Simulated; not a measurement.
Values are calculated unless marked as measured or tabulated.
Initial-state core-level shifts of the radium ion Ra+ when its valence configuration changes from [Rn] 7s1. Level of theory: Dirac Kohn-Sham, LDA (Slater exchange, Perdew-Wang correlation), spin-unpolarised, spherical densities, point nucleus; open shells are shared between the two j in proportion to 2j + 1 (a radial shooting solver on a logarithmic mesh with Libxc functionals). Shifts are changes of the shell-averaged eigenvalues in eV (positive: less bound).

\begin{tabular}{lrrrr}
valence & 2s & 2p & 3p & 4s \\ \hline
7p1 & -1.301 & -1.300 & -1.303 & -1.303 \\
5f1 & +0.733 & +0.726 & +0.822 & +0.826 \\
5f0.5 7s0.5 & +0.617 & +0.613 & +0.669 & +0.670 \\
7s0.5 7p0.5 & -0.657 & -0.656 & -0.658 & -0.658 \\
6d0.5 7s0.5 & +0.512 & +0.511 & +0.510 & +0.508 \\
\end{tabular}

Cost: 6 timed runs behind this took 0.25 to 0.33 s of wall time each (median 0.28 s), on one thread (processor not recorded).
